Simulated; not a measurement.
Results of a calculation; reference values are marked as such.
All-electron atom: Sg in [Rn] 5f14 6d4 7s2.

Level of theory: Dirac Kohn-Sham, PW91, spin-unpolarised, spherical densities, finite nucleus; open shells fill j = l - 1/2 first; Fermi nuclear charge, rms radius 5.97 fm (estimated from 0.836 A^(1/3) + 0.57 fm) (a radial shooting solver on a logarithmic mesh with Libxc functionals).

Energy parts (eV):
total: -1108825.56
kinetic: 1495580.23
electron-nucleus: -2990305.64
Hartree: 403092.22
exchange-correlation: -17192.36

Orbitals (lengths in bohr, moments of r in powers of bohr; r(max) is where P^2 peaks):
| orbital | occ. | eigenvalue (eV) | <1/r> | <r^2> | r(max) | small-component weight |
|---|---|---|---|---|---|---|
| 1s1/2 | 2 | -165125.4 | 162.6 | 0.0001705 | 0.006081 | 1.79e-01 |
| 2s1/2 | 2 | -32672.56 | 42.72 | 0.002446 | 0.03845 | 4.35e-02 |
| 2p1/2 | 2 | -31743.23 | 42.99 | 0.001613 | 0.02596 | 4.40e-02 |
| 2p3/2 | 4 | -23770.88 | 26.92 | 0.002763 | 0.03692 | 3.45e-02 |
| 3s1/2 | 2 | -8607.622 | 15.19 | 0.01601 | 0.1098 | 1.52e-02 |
| 3p1/2 | 2 | -8162.587 | 15.16 | 0.01410 | 0.1004 | 1.53e-02 |
| 3p3/2 | 4 | -6259.589 | 10.88 | 0.02008 | 0.1218 | 1.25e-02 |
| 3d3/2 | 4 | -5561.300 | 10.79 | 0.01479 | 0.09254 | 1.24e-02 |
| 3d5/2 | 6 | -5214.384 | 10.07 | 0.01633 | 0.09792 | 1.17e-02 |
| 4s1/2 | 2 | -2372.552 | 6.496 | 0.07237 | 0.2431 | 5.83e-03 |
| 4p1/2 | 2 | -2159.539 | 6.404 | 0.07072 | 0.2377 | 5.74e-03 |
| 4p3/2 | 4 | -1629.661 | 4.943 | 0.09543 | 0.2774 | 4.66e-03 |
| 4d3/2 | 4 | -1295.951 | 4.774 | 0.09163 | 0.2635 | 4.44e-03 |
| 4d5/2 | 6 | -1205.636 | 4.522 | 0.09889 | 0.2741 | 4.20e-03 |
| 4f5/2 | 6 | -766.2800 | 4.298 | 0.08676 | 0.2262 | 3.85e-03 |
| 4f7/2 | 8 | -740.3649 | 4.203 | 0.09001 | 0.2307 | 3.76e-03 |
| 5s1/2 | 2 | -573.8230 | 2.979 | 0.2873 | 0.4889 | 2.12e-03 |
| 5p1/2 | 2 | -482.0389 | 2.872 | 0.3017 | 0.4957 | 2.01e-03 |
| 5p3/2 | 4 | -337.5468 | 2.305 | 0.4066 | 0.5726 | 1.58e-03 |
| 5d3/2 | 4 | -203.5522 | 2.091 | 0.4750 | 0.5984 | 1.35e-03 |
| 5d5/2 | 6 | -182.5571 | 1.987 | 0.5155 | 0.6213 | 1.26e-03 |
| 5f5/2 | 6 | -30.2221 | 1.540 | 0.8663 | 0.6976 | 8.00e-04 |
| 5f7/2 | 8 | -26.5262 | 1.496 | 0.9193 | 0.7122 | 7.63e-04 |
| 6s1/2 | 2 | -88.7941 | 1.266 | 1.315 | 1.001 | 5.53e-04 |
| 6p1/2 | 2 | -59.0988 | 1.145 | 1.576 | 1.068 | 4.62e-04 |
| 6p3/2 | 4 | -34.1780 | 0.8957 | 2.374 | 1.279 | 3.06e-04 |
| 6d3/2 | 4 | -4.0550 | 0.5742 | 6.310 | 1.690 | 1.23e-04 |
| 6d5/2 | 0 | -2.7473 | 0.5173 | 7.988 | 1.821 | 9.97e-05 |
| 7s1/2 | 2 | -6.5797 | 0.4173 | 10.50 | 2.559 | 6.47e-05 |

The highest occupied level is 6d3/2 at -4.055 eV. The density falls to 0.001 e/bohr^3 at r = 4.78 bohr. For comparison, the ionisation energy in NIST's Atomic Spectra Database is 7.8 eV (semi-empirical). In exact Kohn-Sham theory the highest level is minus the ionisation energy, but local and semilocal functionals leave it too shallow, through self-interaction and a potential that decays too fast; potentials with the right tail come closer. The electron density at the nucleus is 2.053e+07 e/bohr^3.

Beside tabulated values, note that spin-unpolarised runs miss the spin-polarisation part of the exchange energy of open shells.

The run behind this took 0.24 s on one thread (processor not recorded).
